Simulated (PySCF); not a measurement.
Isomers of C6H4F2O, one GFN2-xTB conformer each. Single-point energies are computed at PBE0/pcSseg-1 (PySCF, gas phase, no added dispersion term), electronic only.

Problem. Rank them by PBE0/pcSseg-1 energy, lowest first (kJ/mol).
A. `[OH:1][c:2]1[c:3]([F:4])[cH:5][cH:6][cH:7][c:8]1[F:9]` with H–O1–C2–C3 0° (2,6-difluorophenol)
B. `[OH:1][c:2]1[cH:3][c:4]([F:5])[cH:6][cH:7][c:8]1[F:9]` with H–O1–C2–C3 180°

Solution. B (0.0), A (13.9).

GFN2-xTB itself gives, in the same order: 0.0, 14.8. Both levels put the same isomer lowest.

Problem. Which frontier levels, dipoles and rotational constants go with these structures?

Solution. 
```json
{"SMILES": "Oc1cc(F)ccc1F", "HOMO (eV, PBE0/pcSseg-1)": "-6.94", "LUMO (eV)": "-0.62", "dipole (D)": "1.40", "A, B, C (MHz)": "3169, 1287, 915.4"}
{"SMILES": "Oc1c(F)cccc1F", "HOMO (eV, PBE0/pcSseg-1)": "-6.98", "LUMO (eV)": "-0.37", "dipole (D)": "1.93", "A, B, C (MHz)": "2363, 1751, 1006"}
```

Of two timed runs behind this (PBE0/pcSseg-1 NMR shielding; inputs of 13 atoms), the shorter took 16 s of wall time and the longer 27 s, on one thread of AMD EPYC 9R14 (where recorded). Some hosts were shared with other jobs, which can slow a run.
